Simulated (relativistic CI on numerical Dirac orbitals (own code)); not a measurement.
**Electric-dipole lines of Rg79+**

Method of calculation: Dirac-Coulomb-Breit CI, orbitals from a KLI potential per configuration, model QED (radiative potential, 1s self-energy scaled to tabulated hydrogen-like ionisation energies up to Z = 110 and extrapolated), unscaled Slater integrals (own radial code, finite nucleus).

CI space (outside the closed core [Ar] 3d10): 4s²4p², 4s²4p4d, 4s4p³, 4s²4d², 4s²4p4f, 4p⁴, 4s4p²4d, 4s²4f², 4s4p²4f, 4s²4d4f, 4p²4d², 4s4p4d², 4p²4f², 4p³4d, 4s4p4d4f, 4p³4f, 4s²4d5s, 4s4p4f², 4s²4p5s, 4s²4f5s, 4p²4d4f, 4s²4p5p, 4s4p4d5s, 4p³5s, 4s²4p5d, 4s4p²5s, 4s4p4f5s, 4s²4p5f, 4s²4p5g, 4s²5s², 4p²4d5s, 4s4p²5p, 4p²4f5s, 4s²4p6s, 4s4p²5d, 4s4p²5f. Levels of other configurations are missing.

```
λ vac (Å)              Lower               Upper   A (s⁻¹)  log gf  S velocity/length
   10.023   4s²4p4d ³F°2 [6]     4s²4d² ³F2 [54]  3.68e+13    0.44               1.01
   10.102   4s4p²4d ³D1 [10]   4s4p4d² ³D°1 [88]  5.98e+13    0.44               0.99
   10.119   4s4p²4d ³D2 [11]   4s4p4d² ³D°2 [89]  6.14e+13    0.67               0.98
   10.123     4s²4p² ³P0 [1]    4s²4p4d ³D°1 [7]  5.63e+13    0.41               1.01
   10.141     4s²4p² ³P1 [2]   4s²4p4d ³P°1 [33]  3.73e+13    0.24               1.00
   10.154     4s4p³ ¹P°1 [5]    4s4p²4d ³F2 [52]  3.09e+13    0.38               1.01
   10.166     4s4p³ ³P°2 [4]    4s4p²4d ³F3 [50]  1.94e+13    0.32               1.01
   10.171     4s²4p² ³P1 [2]   4s²4p4d ³D°2 [30]  2.00e+13    0.19               1.01
   10.171     4s4p³ ¹P°1 [5]    4s4p²4d ³D1 [51]  5.38e+13    0.40               1.00
   10.175     4s4p³ ³P°2 [4]    4s4p²4d ³D2 [48]  4.29e+13    0.52               1.01
   10.196   4s²4p4f ³G4 [17]  4s²4d4f ³H°5 [163]  3.69e+13    0.80               1.02
   10.196  4s4p²4f ³F°3 [23]  4s4p4d4f ³H4 [233]  3.73e+13    0.72               1.01
   10.196  4s4p²4f ³F°4 [22]  4s4p4d4f ³G5 [231]  4.42e+13    0.88               1.02
   10.214     4s²4p² ¹D2 [3]   4s²4p4d ³F°3 [31]  3.20e+13    0.54               1.01
   10.220     4s4p³ ³P°2 [4]    4s4p²4d ¹F3 [46]  1.84e+13    0.31               1.01
   10.229     4s²4p² ¹D2 [3]   4s²4p4d ³D°2 [30]  3.07e+13    0.38               1.00
   10.236  4s4p²4f ³F°4 [22]  4s4p4d4f ³F4 [228]  4.09e+13    0.76               0.98
   10.243  4s4p²4f ³F°3 [21]  4s4p4d4f ³G4 [205]  4.62e+13    0.82               1.01
   10.260   4s²4p4f ³G3 [14]  4s²4d4f ³H°4 [151]  4.08e+13    0.76               1.01
   10.283  4s4p²4f ³F°2 [20]  4s4p4d4f ³G3 [201]  3.86e+13    0.63               1.01
   10.310   4s²4p4d ³F°3 [9]     4s²4d² ¹G4 [77]  2.44e+13    0.54               1.02
   10.329   4s²4p4d ³D°1 [7]     4s²4d² ³F2 [54]  4.67e+13    0.57               1.02
   10.906   4s²4p4d ³F°2 [6]    4s4p²4d ³F3 [50]  1.63e+13    0.31               1.00
   10.934   4s²4p4f ³G4 [17]  4s4p²4f ³F°3 [150]  2.83e+13    0.55               0.95
   10.962     4s²4p² ¹D2 [3]     4s4p³ ¹D°2 [28]  2.96e+13    0.43               0.99
   10.968   4s²4p4d ³F°2 [6]    4s4p²4d ¹F3 [46]  1.56e+13    0.30               1.00
   11.007   4s²4p4d ³D°1 [7]    4s4p²4d ³F2 [52]  3.07e+13    0.45               1.00
   11.030   4s²4p4f ³G4 [17]  4s4p²4f ³G°5 [146]  1.85e+13    0.57               0.99
   11.087   4s²4p4d ³P°2 [8]    4s4p²4d ³D3 [64]  2.60e+13    0.53               1.00
   26.510     4s²4p² ¹D2 [3]    4s²4p4d ³F°3 [9]  2.04e+12    0.18               1.02
```

Terms are leading LS components. Brackets give the number of a level in order of energy, since labels repeat. The list gives strong lines, with weight on those to low levels, among the lowest 400 of 1751 levels, so that lines to higher ones, which can be the strongest, are missing. Levels whose partners in the same complex of configurations lie outside the list can be far off, and so can their lines. Rates are taken at the computed energies, electric ones in the length gauge. A velocity-to-length ratio far from 1 marks an uncertain rate.

At this charge energies of transitions that change n are usually good to better than 1 %, and those within a shell (Δn = 0) to a few per cent.

Problem. From the table, what is the radiative lifetime of 4s²4d² ³F2?

Solution. The listed rates from this level add up to about 8.35e+13 s⁻¹, 100 % of its decay; with all channels τ = 1.20e-14 s.

LS names give the leading component of a level, which can be under half, so a name can repeat, a term be missing and a line seem to break the LS rules.

Cost: the run behind this took 2.2 s on one thread (processor not recorded).
